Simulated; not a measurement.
One geometry of MoC4N4O4⁺, that is Mo(NCO)4 with one electron fewer, several levels of theory.

```yaml
crystal:
  periodic: [false, false, false]
  atoms:
    - {symbol: Mo, position_ang: [-0.001112, 0.000484, -0.000805]}
    - {symbol: N, position_ang: [0.830734, -1.468687, 0.896480]}
    - {symbol: C, position_ang: [1.359152, -2.400721, 1.485999]}
    - {symbol: O, position_ang: [1.867221, -3.297418, 2.064933]}
    - {symbol: N, position_ang: [1.102793, 1.476676, 0.507048]}
    - {symbol: C, position_ang: [1.823373, 2.412619, 0.823623]}
    - {symbol: O, position_ang: [2.527619, 3.313192, 1.124214]}
    - {symbol: N, position_ang: [-0.098665, 0.183992, -1.901636]}
    - {symbol: C, position_ang: [-0.169580, 0.317667, -3.115129]}
    - {symbol: O, position_ang: [-0.243272, 0.455952, -4.286793]}
    - {symbol: N, position_ang: [-1.837531, -0.190527, 0.496464]}
    - {symbol: C, position_ang: [-3.012393, -0.329835, 0.805887]}
    - {symbol: O, position_ang: [-4.148349, -0.473402, 1.099714]}
basis:
  gaussian: {orbitals: def2-TZVP, initial_orbitals: start.molden}
total_charge: 1
magnetization: {spin_polarized: true, initial_magnetization: 1}
hamiltonian: {xc: r2scan, dispersion: d4}
scf: {omitted_lower_state_checks: [starts]}
output: {orbitals: {seedname: orbitals}}
```

The file start.molden holds the orbitals of an earlier run on this structure, at another level or in another basis.

```sh
$ dft run in.yaml --threads 4 --pin off --events-out ev --progress --plain --max-ram 6963MiB
```

Output, abridged:

```
Functional definition: r2SCAN
2252 factors; their error is unknown
mean field evaluation 1: about -20147.0145 eV, gradient 5.6e0 eV
mean field evaluation 2: about -20147.1480 eV, gradient 1.5e-1 eV
mean field evaluation 4: about -20147.1443 eV, gradient 8.8e-4 eV
mean field evaluation 8: about -20147.1443 eV, gradient 2.7e-5 eV
mean field -20147.14429127 eV, -740.3938964792 hartree, gradient 7.3e-6 eV, S^2 0.756565; 0 other end points of the search recorded, 0 dependent functions left out
reference -20147.14430923 eV, -740.3938971392 hartree; 49, 48 occupied and 363, 364 virtual orbitals, 2252 factors
Total energy: -20147.26633389 eV, -740.3983814629 hartree
Checks for a lower state left out: starts
```

Run time 33 s (4 threads of Intel Xeon Platinum 8259CL on a shared host), peak host memory 1.1 GiB.

First input, but with `hamiltonian: {xc: pbe, dispersion: d4}` (abridged; 15 s):

```
Functional definition: PBE
mean field -20137.10261055 eV, -740.0248715194 hartree, gradient 1.5e-5 eV, S^2 0.753104
Total energy: -20137.54076960 eV, -740.0409735675 hartree
Checks for a lower state left out: starts
```

First input, but with `gaussian: {orbitals: def2-TZVP}`, `hamiltonian: {xc: pbe0, dispersion: d4}` (abridged; 97 s):

```
Functional definition: PBE0
mean field evaluation 16: about -20133.3895 eV, gradient 2.8e-2 eV
mean field evaluation 32: about -20133.7893 eV, gradient 5.5e-5 eV
mean field -20133.78929745 eV, -739.9031095088 hartree, gradient 1.0e-5 eV, S^2 0.756489
Total energy: -20134.16939587 eV, -739.9170778681 hartree
Checks for a lower state left out: starts
```

Geometry: PBE-D4/def2-SVP, that of the neutral singlet.

In the def2 sets Mo takes a core potential; there is no spin–orbit coupling.
